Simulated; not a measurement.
Gas-phase electronic energies from the program, PBE0-D4/def2-TZVP geometries. CBS: MP2 limit from def2 TZ/QZ plus the TZ coupled-cluster correction, frozen cores. This one scheme is used for every species. DFT in def2-TZVPP. B3LYP here is the variant with VWN-RPA as its local correlation; programs differ in this. One conformer a species, not always the lowest.

Reaction (redistribution): `OBCl` + `CB(O)OCF` → `OB(Cl)CF` + `CB(O)O`

`OBCl`:

```xyz
5

O    -0.867    0.135    0.598
B    -0.007   -0.127   -0.396
Cl    1.734    0.059   -0.165
H    -0.445    0.422    1.414
H    -0.416   -0.489   -1.451
```

`CB(O)OCF`:

```xyz
12

C     0.328    0.637    1.286
B    -0.694    0.519    0.106
O    -1.865    1.204    0.144
O    -0.480   -0.246   -1.028
C     0.626   -1.051   -1.161
F     0.434   -2.230   -0.481
H    -0.083    1.235    2.100
H     0.602   -0.345    1.680
H     1.258    1.114    0.959
H    -2.404    1.042   -0.636
H     0.749   -1.295   -2.218
H     1.528   -0.585   -0.751
```

`OB(Cl)CF`:

Cartesian coordinates in Å:
```
O 0.954 -1.335 -0.562
B 0.253 -0.622 0.343
Cl 0.122 -1.276 1.960
C -0.426 0.753 -0.037
F -1.101 1.359 1.001
H 0.999 -0.936 -1.436
H -1.136 0.601 -0.863
H 0.335 1.455 -0.405
```

`CB(O)O`:

```xyz
9

C     0.625    1.073    0.036
B    -0.178   -0.270   -0.024
O    -1.159   -0.486    0.908
O     0.145   -1.182   -0.993
H     0.028    1.887    0.450
H     1.493    0.947    0.693
H     1.007    1.365   -0.943
H    -1.607   -1.333    0.850
H    -0.355   -2.001   -0.976
```

```json
{"level": "revPBE-D4", "ΔE (kJ/mol)": "-22.5", "difference from CCSD(T)/CBS": "-0.6"}
{"level": "r2SCANh-D4", "ΔE (kJ/mol)": "-20.5", "difference from CCSD(T)/CBS": "1.4"}
{"level": "r2SCAN0-D4", "ΔE (kJ/mol)": "-20.3", "difference from CCSD(T)/CBS": "1.6"}
{"level": "ωB97X-V", "ΔE (kJ/mol)": "-16.5", "difference from CCSD(T)/CBS": "5.4"}
{"level": "ωB97M-V", "ΔE (kJ/mol)": "-20.3", "difference from CCSD(T)/CBS": "1.6"}
{"level": "PBE-QIDH", "ΔE (kJ/mol)": "-20.7", "difference from CCSD(T)/CBS": "1.2"}
{"level": "PBE", "ΔE (kJ/mol)": "-22.8", "difference from CCSD(T)/CBS": "-0.9"}
{"level": "B3LYP", "ΔE (kJ/mol)": "-19.6", "difference from CCSD(T)/CBS": "2.3"}
{"level": "r2SCAN0", "ΔE (kJ/mol)": "-20.6", "difference from CCSD(T)/CBS": "1.3"}
{"level": "BHLYP", "ΔE (kJ/mol)": "-17.0", "difference from CCSD(T)/CBS": "4.9"}
{"level": "CAM-B3LYP", "ΔE (kJ/mol)": "-17.3", "difference from CCSD(T)/CBS": "4.6"}
{"level": "HF/def2-SVP", "ΔE (kJ/mol)": "-2.3", "difference from CCSD(T)/CBS": "19.6"}
{"level": "CCSD/def2-SVP", "ΔE (kJ/mol)": "-6.8", "difference from CCSD(T)/CBS": "15.1"}
{"level": "MP2/def2-TZVPP", "ΔE (kJ/mol)": "-20.9", "difference from CCSD(T)/CBS": "1.0"}
{"level": "CCSD(T)/def2-TZVPP", "ΔE (kJ/mol)": "-18.1", "difference from CCSD(T)/CBS": "3.8"}
{"level": "HF/def2-QZVPP", "ΔE (kJ/mol)": "-9.9", "difference from CCSD(T)/CBS": "12.0"}
{"level": "CCSD(T)/CBS", "ΔE (kJ/mol)": "-21.9", "difference from CCSD(T)/CBS": "0"}
```

Largest T1 diagnostic among the species: 0.012.

At CCSD(T), def2-SVP lies +16.3 kJ/mol from the extrapolated value and def2-TZVPP +3.8 kJ/mol. Leaving LDA and LC-ωPBE aside and taking each functional with its dispersion term where it has one, the values, not all of them listed here, spread over 7.7 kJ/mol, from B97M-V to ωB97X-V. LDA lies +3.8 kJ/mol from PBE without D4.

CCSD(T)/CBS has its own doubt, a few kJ/mol and more with outer-core shells, so smaller differences from it don't rank the levels.

Wall times of runs on species here (5 to 12 atoms): revPBE-D4/def2-TZVPP single point (4 runs), 0.75 to 2.3 s each; LC-wPBE/def2-TZVPP single point (3 runs), 2.6 to 2.9 s each; r2SCAN0-D4/def2-TZVPP single point (4 runs), 1.4 to 5.5 s each; B97M-V/def2-TZVPP single point (4 runs), 2.3 to 10 s each; PBE0-D4/def2-TZVP relaxation (4 runs), 8.5 to 83 s each; PBE0-D4/def2-TZVP vibrational analysis (4 runs), 42 s to 3.7 min each. They ran on 2 to 4 threads of Arm Neoverse V2 or Intel Xeon Platinum 8488C (where recorded). Some hosts were shared, and the program was a development build.
